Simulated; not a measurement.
Reactions of `C[BH][GaH2]`.

Computed with an electronic-structure code on PBE0-D4/def2-TZVP structures; ΔE is electronic, products minus reactants. CCSD(T)/CBS is the MP2 limit (def2-TZVPP, def2-QZVPP) plus CCSD(T) − MP2 in def2-TZVPP, frozen cores. This one scheme is used for every species, atoms too. No spin–orbit coupling; open shells (•) take unrestricted orbitals. Spin–orbit coupling would lower the free atoms: a little for B, C; clearly for Ga. Elements past krypton have def2 core potentials. Bonds to Br, Ga, Sb are less sure, by a few kJ/mol each and by 10 to 20 or more in all where they break to atoms, as the def2 sets lack core-valence functions. Scalar relativity is left out up to krypton. One conformer a species, not always the lowest. Close contacts that the SMILES don't draw, and that count in the energies: O···Ga 2.33 Å in `C[B]([GaH2])CO`; Ga···O 2.21 Å in `OB[NH][GaH2]`.

```csv
reaction,CCSD(T)/CBS(def2) (kJ/mol)
`C[BH][GaH2]` → B• + C• + Ga• + 6 H•,2806
`C[BH][GaH2]` + `OCB(F)Br` → `C[B]([GaH2])CO` + `FBBr`,-23
`C[BH][GaH2]` + `CC[NH][SbH2]` → `C[BH][SbH2]` + `CC[NH][GaH2]`,-106
`C[BH][GaH2]` → `[BH2][GaH][CH3]`,11
`C[BH][GaH2]` + H₂ → `[BH2][GaH2]` + CH₄,?
`C[BH][GaH2]` + `BNC` → `BN(C)BC` + `[GaH3]`,?
`C[BH][GaH2]` + `CCO` → `[GaH3]` + `CBCCO`,-13
`C[BH][GaH2]` + `Clc1cccc2ccccc12` → `Cl[BH][GaH2]` + `Cc1cccc2ccccc12`,-116
`C[BH][GaH2]` + H₂O → `O[BH][GaH2]` + CH₄,?
`C[BH][GaH2]` + `NBO` → `OB[NH][GaH2]` + `BC`,-55
```

Task: Fill in the missing values. (Estimate.)

Result: Computed: `C[BH][GaH2]` + H₂ → `[BH2][GaH2]` + CH₄: -21.2 kJ/mol; `C[BH][GaH2]` + `BNC` → `BN(C)BC` + `[GaH3]`: -108.4 kJ/mol; `C[BH][GaH2]` + H₂O → `O[BH][GaH2]` + CH₄: -131.8 kJ/mol.

Largest T1 diagnostic: 0.014, for `O[BH][GaH2]`.

Wall-clock times of runs on species here (2 to 21 atoms): PBE0-D4/def2-TZVPP single point (24 runs), 0.05 to 22 s each on 2 to 4 threads, plus one NVIDIA H100 GPU for 3 of the runs; PBE0-D4/def2-TZVP vibrational analysis (19 runs), 0.15 s to 5.7 min each on 2 to 4 threads, plus one NVIDIA H100 GPU for one of the runs. They ran on various AMD EPYC, Arm Neoverse and Intel Xeon processors (where recorded). Some hosts and some GPUs were shared with other jobs. The program was a development build.
